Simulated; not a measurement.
Values are calculated unless marked as measured or tabulated.
All-electron atom: Cf in [Rn] 5f10 6d1 7p1 (not the ground configuration).

Level of theory: Dirac Kohn-Sham, PBE, spin-unpolarised, spherical densities, finite nucleus; open shells fill j = l - 1/2 first; Fermi nuclear charge, rms radius 5.84 fm (estimated from 0.836 A^(1/3) + 0.57 fm) (a radial shooting solver on a logarithmic mesh with Libxc functionals).

Energy parts (hartree):
part                       energy
total                 -33075.4467
kinetic                41981.2597
electron-nucleus      -86746.1298
Hartree                12228.7099
exchange-correlation    -539.2865

Orbitals (lengths in bohr, moments of r in powers of bohr; <r^-3> diverges for s and p1/2):
orbital  occ.  eigenvalue (hartree)   <1/r>  <r^-3>
1s1/2       2             -4965.092   137.7       -
2s1/2       2             -950.2864   35.37       -
2p1/2       2             -919.6679   35.41       -
2p3/2       4             -726.1528   24.53   44570
3s1/2       2             -244.6314   12.77       -
3p1/2       2             -230.3503   12.70       -
3p3/2       4             -185.0276   9.809   11370
3d3/2       4             -162.4194   9.713    2037
3d5/2       6             -153.5766   9.171    1506
4s1/2       2             -64.53903   5.481       -
4p1/2       2             -57.91486   5.376       -
4p3/2       4             -45.72645   4.387    3108
4d3/2       4             -35.21457   4.213   529.7
4d5/2       6             -33.02667   4.022   380.3
4f5/2       6             -19.17854   3.778   97.59
4f7/2       8             -18.57897   3.706   90.52
5s1/2       2             -14.68240   2.477       -
5p1/2       2             -11.97811   2.366       -
5p3/2       4              -8.88352   1.990   784.4
5d3/2       4              -4.91368   1.770   113.7
5d5/2       6              -4.45381   1.694   80.10
6s1/2       2              -2.06732   1.028       -
6p1/2       2              -1.27438  0.9076       -
6p3/2       4              -0.80368  0.7391   109.5
5f5/2       6              -0.19576   1.148   10.19
5f7/2       4              -0.13686   1.106   9.030
7p1/2       1              -0.06764  0.2278       -
6d3/2       1              -0.06047  0.3800   4.178
7p3/2       0              -0.04694  0.1884   4.854
6d5/2       0              -0.04544  0.3361   2.363

The highest occupied level is 6d3/2 at -1.646 eV. The density falls to 0.001 e/bohr^3 at r = 5.08 bohr. Summed over all electrons, <r^2> = 106.1 bohr^2, which gives a Langevin (diamagnetic) susceptibility term of -84 x 10^-6 cm^3/mol.

Timing: the run behind this took 0.25 s of wall time on one thread (processor not recorded).
